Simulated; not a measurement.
Values are calculated unless marked as measured or tabulated.
Md III, 99 electrons, occupied as [Rn] 5f13.

Code: a radial shooting solver on a logarithmic mesh with Libxc functionals. Model: Dirac Kohn-Sham, PBE, spin-unpolarised, spherical densities, point nucleus; open shells fill j = l - 1/2 first.

Energy parts (eV):
part                       energy
total                  -975728.17
kinetic                1275814.32
electron-nucleus      -2593382.73
Hartree                 357418.86
exchange-correlation    -15578.61

Orbitals (lengths in bohr, moments of r in powers of bohr; <r^-3> diverges for s and p1/2; r(max) is where P^2 peaks; r(90%) holds 90 % of the orbital's charge):
orbital  occ.  eigenvalue (eV)    r(max)  r(90%)       <r^4>  <r^-3>
1s1/2       2        -146256.8  0.006739  0.0221   1.161e-07       -
2s1/2       2        -28344.04   0.04172  0.0775  0.00001496       -
2p1/2       2        -27390.38   0.02889  0.0665   8.313e-06       -
2p3/2       4        -21220.18   0.03909  0.0819  0.00001881   49870
3s1/2       2        -7367.627    0.1186   0.188   0.0005327       -
3p1/2       2        -6938.238    0.1092   0.181   0.0004446       -
3p3/2       4        -5481.717    0.1292   0.209   0.0008033   12900
3d3/2       4        -4836.045   0.09856   0.186   0.0004958    2317
3d5/2       6        -4559.101    0.1037   0.194   0.0005825    1678
4s1/2       2        -1983.273    0.2629   0.393     0.01034       -
4p1/2       2        -1785.425    0.2582   0.393     0.01030       -
4p3/2       4        -1388.250    0.2959   0.448     0.01736    3584
4d3/2       4        -1084.661    0.2824   0.449     0.01726   616.6
4d5/2       6        -1014.742    0.2927   0.464     0.01977   432.9
4f5/2       6        -614.6725    0.2438   0.456     0.01816   112.8
4f7/2       8        -595.1352    0.2482   0.463     0.01936   104.2
5s1/2       2        -467.3757    0.5337   0.784      0.1670       -
5p1/2       2        -385.6569    0.5445   0.813      0.1927       -
5p3/2       4        -281.9994    0.6192   0.930      0.3301   928.4
5d3/2       4        -164.6540    0.6539    1.04      0.5052   137.3
5d5/2       6        -149.4315    0.6772    1.08      0.5916   94.35
5f5/2       6         -21.2444    0.7974    1.71       4.315   13.13
5f7/2       7         -19.0974    0.8149    1.79       5.308   11.62
6s1/2       2         -76.5552     1.119    1.75       4.153       -
6p1/2       2         -52.3788     1.213    1.98       6.778       -
6p3/2       4         -36.7229     1.438    2.41       14.64   127.8

The highest occupied level is 5f7/2 at -19.097 eV. Summed over all electrons, <r^2> = 52.05 bohr^2, which gives a Langevin (diamagnetic) susceptibility term of -41.2 x 10^-6 cm^3/mol.

Time and hardware: the run behind this took 0.29 s on one thread (processor not recorded).
